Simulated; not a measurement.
`C[Se][GaH2]` + `[CH3][Al]([Cl])[O][SiH3]` → `[SiH3][O][Al]([Cl])[GaH2]` + `C[Se]C`  (redistribution)

Gas-phase electronic energies from the program, PBE0-D4/def2-TZVP geometries. CCSD(T)/CBS adds triple-zeta CCSD(T) − MP2 to the extrapolated MP2 energy (def2 sets, frozen cores). DFT in def2-TZVPP. For Ga, Se outer-core shells are correlated without core-valence functions, which leaves a few kJ/mol of doubt a bond. Scalar relativity is left out up to krypton. Each species was taken in one conformer, which may not be the lowest.

| level | ΔE (kJ/mol) |
| --- | --- |
| B97M-V | 136.4 |
| HF/def2-SVP | 138.4 |

(1) What does CCSD(T)/CBS give? (An estimate is asked.)

(2) What do rigid-rotor, harmonic-oscillator terms from PBE0-D4/def2-TZVP frequencies (298.15 K, 1 bar) make of the CCSD(T)/CBS value? (An estimate is asked.)

Largest T1 diagnostic among the species: 0.013.

Answers

(1) The calculation gave: +135.5 kJ/mol. The listed levels differ from it by 0.9, 2.9 kJ/mol.

(2) Computed: ΔZPE = +2.1 kJ/mol, ΔH = +137.6 kJ/mol, ΔS = -16 J/(mol·K), ΔG = +142.5 kJ/mol. Modes under 50 cm⁻¹ make the entropy rough.

From BLYP to BHLYP (50 % exact exchange), in def2-TZVPP and without D4, ΔE moves by +6.4 kJ/mol. At CCSD(T), def2-SVP lies +3.7 kJ/mol from the extrapolated value and def2-TZVPP −3.8 kJ/mol.

CCSD(T)/CBS has its own doubt, a few kJ/mol and more with outer-core shells, so smaller differences from it don't rank the levels.

Wall-clock times of runs on species here (8 to 11 atoms): PBE0-D4/def2-TZVPP single point (4 runs), 2.2 to 4.2 s each; B97M-V/def2-TZVPP single point (4 runs), 5.5 to 9 s each; PBE0-D4/def2-TZVP relaxation (4 runs), 11 s to 2.9 min each; PBE0-D4/def2-TZVP vibrational analysis (4 runs), 72 s to 3.7 min each. They ran on 2 to 4 threads of Arm Neoverse V1 or Intel Xeon 6975P-C (where recorded). Some hosts were shared with other jobs. The program was a development build.
